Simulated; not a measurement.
The numbers below are computed, except where a source is named.
Species: the polonium ion Po55+. Configuration: [Ar] 3d10 4s1.

Code: a radial shooting solver on a logarithmic mesh with Libxc functionals. Model: scalar-relativistic Kohn-Sham, BLYP, spin-polarised, spherical densities, finite nucleus; open shells are filled with parallel spins first (spin-orbit coupling, left out, can overturn this in heavy ions); Fermi nuclear charge, rms radius 5.5628 fm.

Energy parts (eV):
part                       energy
total                  -538168.66
kinetic                 619975.15
electron-nucleus      -1240742.03
Hartree                  90288.22
exchange-correlation     -7690.00

Orbitals (lengths in bohr, moments of r in powers of bohr; r(max) is where P^2 peaks; r(90%) holds 90 % of the orbital's charge):
1s up: occ. 1; eigenvalue (eV) -96417.37; <r> 0.01554; <1/r> 105.2; r(90%) 0.0285; r(max) 0.009480
1s down: occ. 1; eigenvalue (eV) -96415.80; <r> 0.01554; <1/r> 105.2; r(90%) 0.0285; r(max) 0.009480
2s up: occ. 1; eigenvalue (eV) -19960.07; <r> 0.06525; <1/r> 24.79; r(90%) 0.102; r(max) 0.05519
2s down: occ. 1; eigenvalue (eV) -19959.07; <r> 0.06525; <1/r> 24.79; r(90%) 0.102; r(max) 0.05519
2p up: occ. 3; eigenvalue (eV) -17500.88; <r> 0.05950; <1/r> 21.59; r(90%) 0.0971; r(max) 0.04614
2p down: occ. 3; eigenvalue (eV) -17499.91; <r> 0.05950; <1/r> 21.59; r(90%) 0.0971; r(max) 0.04614
3s up: occ. 1; eigenvalue (eV) -7052.184; <r> 0.1655; <1/r> 9.369; r(90%) 0.242; r(max) 0.1542
3s down: occ. 1; eigenvalue (eV) -7050.438; <r> 0.1655; <1/r> 9.371; r(90%) 0.242; r(max) 0.1542
3p up: occ. 3; eigenvalue (eV) -6345.019; <r> 0.1668; <1/r> 8.458; r(90%) 0.248; r(max) 0.1543
3p down: occ. 3; eigenvalue (eV) -6343.166; <r> 0.1667; <1/r> 8.461; r(90%) 0.248; r(max) 0.1543
3d up: occ. 5; eigenvalue (eV) -5676.775; <r> 0.1502; <1/r> 7.923; r(90%) 0.231; r(max) 0.1251
3d down: occ. 5; eigenvalue (eV) -5675.171; <r> 0.1501; <1/r> 7.925; r(90%) 0.231; r(max) 0.1251
4s up: occ. 1; eigenvalue (eV) -3510.672; <r> 0.3250; <1/r> 4.656; r(90%) 0.459; r(max) 0.3230
4s down: occ. 0; eigenvalue (eV) -3502.147; <r> 0.3254; <1/r> 4.652; r(90%) 0.460; r(max) 0.3229

The highest occupied level is 4s up at -3510.7 eV. The electron density at the nucleus is 3.482e+06 e/bohr^3 (large components only). The density falls to 0.001 e/bohr^3 at r = 0.75 bohr. Spin moment in Bohr magnetons: 1. The spin density at the nucleus is 17652 e/bohr^3 (1s 49, 2s 15, 3s -15, 4s 17602). For comparison, the ionisation energy in NIST's Atomic Spectra Database is 3524 eV (semi-empirical). In exact Kohn-Sham theory the highest level is minus the ionisation energy; the functional's error, spin-orbit coupling or QED terms that a run lacks, the filling of open shells and the uncertainty of a tabulated value can all part the two. Summed over all electrons, <r^2> = 0.6731 bohr^2, which gives a Langevin (diamagnetic) susceptibility term of -0.533 x 10^-6 cm^3/mol.

Timing: the run behind this needed 0.16 s of wall time on one thread (processor not recorded).
